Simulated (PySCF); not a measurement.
One formula, C3H12GeSi, several structures.

PySCF, CAM-B3LYP/def2-SVPD, density fitting, gas phase; each molecule at its own PBE0-D3(BJ)/def2-SVP geometry, one conformer. Singlet excitations by full TDDFT with frozen cores and triplets by Tamm–Dancoff TDDFT. 

Torsions of the conformers computed, which needn't be the lowest (atom-mapped SMILES):
- `[CH3:1][GeH2:2][C@H:3]([CH3:4])[SiH3:5]`: C1–Ge2–C3–C4 62°
- `[CH3:1][CH2:2][CH2:3][GeH2:4][SiH3:5]`: C1–C2–C3–Ge4 -179°, C2–C3–Ge4–Si5 54°
- `[CH3:1][CH2:2][GeH2:3][CH2:4][SiH3:5]`: C1–C2–Ge3–C4 -56°, C2–Ge3–C4–Si5 -58°
- `[CH3:1][CH2:2][Ge@H:3]([CH3:4])[SiH3:5]`: C1–C2–Ge3–C4 63°
- `[CH3:1][CH:2]([CH3:3])[SiH2:4][GeH3:5]`: C1–C2–Si4–Ge5 -63°

Reference: `[CH3][GeH2][C@H](C)[SiH3]`, with HOMO energy -9.25 eV, LUMO energy 1.03 eV, lowest singlet excitation 7.43 eV, lowest triplet excitation 7.15 eV, mean polarisability 96.3 au and dipole moment 0.69 D.

Changes against it:

```
                 molecule  Δ electronic energy (kcal/mol)  Δ HOMO energy (eV)  Δ LUMO energy (eV)  Δ lowest singlet excitation (eV)  Δ lowest triplet excitation (eV)  Δ mean polarisability (au)  Δ dipole moment (D)
  C[CH2][GeH2][CH2][SiH3]                            -1.7               -0.20               -0.01                             +0.19                             +0.23                        -0.1                 0.00
C[CH2][Ge@H]([CH3])[SiH3]                            -4.9               +0.38               +0.02                             -0.35                             -0.75                        +4.0                +0.26
        CC(C)[SiH2][GeH3]                            -2.3               +0.20               -0.13                             -0.31                             -0.74                        +3.8                +0.42
```

Rows whose labels were lost:

| row | Δ electronic energy (kcal/mol) | Δ HOMO energy (eV) | Δ LUMO energy (eV) | Δ lowest singlet excitation (eV) | Δ lowest triplet excitation (eV) | Δ mean polarisability (au) | Δ dipole moment (D) |
| --- | --- | --- | --- | --- | --- | --- | --- |
| P | -0.9 | +0.14 | -0.04 | -0.28 | -0.72 | +5.2 | +0.15 |
| Q | -21.1 | +0.51 | -0.13 | -0.49 | -0.63 | +3.3 | +0.73 |

**Question.** Which row belongs to which of `C[Si](C)(C)[GeH3]` and `CC[CH2][GeH2][SiH3]`?

**Answer.** P = `CC[CH2][GeH2][SiH3]` and Q = `C[Si](C)(C)[GeH3]`. P and Q are told apart most clearly by the electronic energy (-0.9 against -21.1 kcal/mol).

**Question.** Which row has the smallest HOMO–LUMO gap and which the largest, and does the HOMO or the LUMO shift more there?

**Answer.** Smallest, counted from the reference: Q, -0.64 eV (HOMO +0.51, LUMO -0.13), the larger shift being that of the HOMO. Largest: `C[CH2][GeH2][CH2][SiH3]`, +0.19 eV (HOMO -0.20, LUMO -0.01), the larger shift being that of the HOMO.

Timing: 6 timed runs behind this (TDDFT CAM-B3LYP/def2-SVPD; inputs of 17 atoms) took 1.9 to 4.6 min of wall time each (median 2.8 min), on one thread of Intel Xeon at 2.5 GHz (where recorded). Some hosts were shared with other jobs.
